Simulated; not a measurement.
All-electron atom: Am III in [Rn] 5f5.5 7s1.5 (fractional occupations, a model configuration). All-electron calculation, Dirac Kohn-Sham, PBEsol, spin-unpolarised, spherical densities, finite nucleus; open shells are shared between the two j in proportion to 2j + 1; Fermi nuclear charge, rms radius 5.9048 fm. Program: a radial shooting solver on a logarithmic mesh with Libxc functionals.

Normalised radial functions P(r) = r R(r) (large component), r in bohr:

r,6p1/2,5f7/2
0.002545,0.0318,0.0000
0.002962,0.0370,0.0000
0.003476,0.0434,0.0000
0.004047,0.0505,0.0000
0.004749,0.0593,0.0000
0.005529,0.0691,0.0000
0.006488,0.0809,0.0000
0.007553,0.0937,0.0000
0.008864,0.1087,0.0001
0.0104,0.1250,0.0002
0.01211,0.1411,0.0003
0.01421,0.1578,0.0005
0.01654,0.1720,0.0008
0.01941,0.1829,0.0015
0.0226,0.1868,0.0025
0.02652,0.1809,0.0044
0.03088,0.1621,0.0073
0.03623,0.1254,0.0122
0.04252,0.0696,0.0201
0.0495,0.0002,0.0318
0.05809,-0.0841,0.0502
0.06762,-0.1640,0.0755
0.07936,-0.2304,0.1128
0.09239,-0.2574,0.1599
0.1084,-0.2289,0.2221
0.1262,-0.1400,0.2911
0.1481,0.0088,0.3677
0.1738,0.1795,0.4366
0.2023,0.3110,0.4800
0.2375,0.3589,0.4839
0.2764,0.2826,0.4319
0.3244,0.0786,0.3087
0.3777,-0.1791,0.1280
0.4432,-0.4208,-0.1136
0.5159,-0.5272,-0.3651
0.6055,-0.4449,-0.6157
0.7105,-0.1689,-0.8137
0.8271,0.2004,-0.9278
0.9707,0.5869,-0.9612
1.13,0.8539,-0.9188
1.326,0.9712,-0.8161
1.544,0.9270,-0.6855
1.812,0.7626,-0.5359
2.109,0.5569,-0.3994
2.475,0.3495,-0.2744
2.904,0.1899,-0.1752
3.381,0.0919,-0.1059
3.968,0.0360,-0.0565
4.619,0.0122,-0.0277
5.421,0.0031,-0.0113
6.311,0.0006,-0.0041
7.405,0.0001,-0.0012
8.621,0.0000,-0.0003
10.12,0.0000,0.0000

6p1/2: eigenvalue -51.444 eV, 4 radial nodes at r = 0.0495, 0.147, 0.340, 0.764 bohr, <r> = 1.51 bohr, 90 % of the charge inside 2.17 bohr. 5f7/2: eigenvalue -23.331 eV, 1 radial node at r = 0.412 bohr, <r> = 1.25 bohr, 90 % of the charge inside 1.98 bohr.

Run time: the run behind this took 0.22 s (wall time) on one thread (processor not recorded).
